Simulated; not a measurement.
Frontier orbitals of C2H4BP, SMILES `C#CBP`.

```xyz
8

C    -0.563    1.569    1.536
C    -0.026    0.933    0.659
B     0.634    0.123   -0.420
P    -0.323   -1.178   -1.375
H    -1.030    2.134    2.309
H     1.740    0.390   -0.784
H    -1.094   -1.798   -0.368
H     0.663   -2.173   -1.556
```

Total charge 0; spin multiplicity 1. All single points use the PBE0-D4/def2-TZVP geometry. It is one conformer, not always the lowest. Basis def2-TZVPP, the Gaussian-basis code of the program.

```json
{"functional": "PBE", "HOMO (eV)": "-6.31", "LUMO (eV)": "-3.13", "gap (eV)": "3.18"}
{"functional": "BLYP", "HOMO (eV)": "-6.14", "LUMO (eV)": "-2.94", "gap (eV)": "3.20"}
{"functional": "B97M-V", "HOMO (eV)": "-6.56", "LUMO (eV)": "-2.87", "gap (eV)": "3.69"}
{"functional": "PBE0", "HOMO (eV)": "-7.36", "LUMO (eV)": "-2.27", "gap (eV)": "5.09"}
{"functional": "LC-ωPBE", "HOMO (eV)": "-9.95", "LUMO (eV)": "-0.12", "gap (eV)": "9.83"}
{"functional": "ωB97M-V", "HOMO (eV)": "-9.44", "LUMO (eV)": "-0.30", "gap (eV)": "9.14"}
```

From PBE to PBE0 the HOMO moves by −1.06 eV and the LUMO by +0.86 eV, and with ωB97M-V by −3.14 and +2.83 eV, so the gap grows from 3.18 to 9.15 eV with exact exchange.

LC-ωPBE has ω = 0.4 bohr⁻¹.

Wall-clock times of runs on this molecule (8 atoms): LC-wPBE/def2-TZVPP single point, 2.4 s; PBE0-D4/def2-TZVPP single point, 2.5 s; B97M-V/def2-TZVPP single point, 9.5 s; wB97M-V/def2-TZVPP single point, 11 s; PBE0-D4/def2-TZVP relaxation, 21 s; PBE0-D4/def2-TZVP vibrational analysis, 94 s. They ran on 2 threads of Arm Neoverse V1. The hosts were shared with other jobs. The program was a development build.
